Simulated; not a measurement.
Task: The mean radii <r> (bohr) of the occupied orbitals of an atom or ion are listed with their occupations. All-electron calculation, Dirac Kohn-Sham, PBE, spin-unpolarised, spherical densities, point nucleus. Program: a radial shooting solver on a logarithmic mesh with Libxc functionals.

orbital  occ.       <r>
1s1/2       2  0.009182
2s1/2       2   0.03775
2p1/2       2   0.02917
2p3/2       4   0.04326
3s1/2       2    0.1009
3p1/2       2   0.09337
3p3/2       4    0.1185
3d3/2       4    0.1008
3d5/2       6    0.1075
4s1/2       2    0.2169
4p1/2       2    0.2129
4p3/2       4    0.2584
4d3/2       4    0.2495
4d5/2       6    0.2612
4f5/2       6    0.2401
4f7/2       8    0.2456
5s1/2       2    0.4275
5p1/2       2    0.4347
5p3/2       4    0.5225
5d3/2       4    0.5491
5d5/2       6    0.5742
6s1/2       2    0.8593
6p1/2       2    0.9134
5f5/2       6    0.6505
5f7/2       8    0.6658
6p3/2       4     1.138
6d3/2       4     1.427
6d5/2       6     1.533
7s1/2       2     2.069
7p1/2       2     2.556
7p3/2       1     3.862

Name the element and its charge. Open shells, if any, fill j = l - 1/2 first.

Result: Z = 115, moscovium, charge 0: Mc in [Rn] 5f14 6d10 7s2 7p3. The 1s radius gives Z: for a bare nucleus <r> = (2 gamma + 1)/(2Z) with gamma = sqrt(1 - (Z/c)^2), 0.009077 bohr for Z = 115, and screening makes it slightly larger (0.009182 here). The occupations add up to 115, and the charge is Z minus that.

Timing: the calculation behind this took 0.24 s of wall time on one thread (processor not recorded).
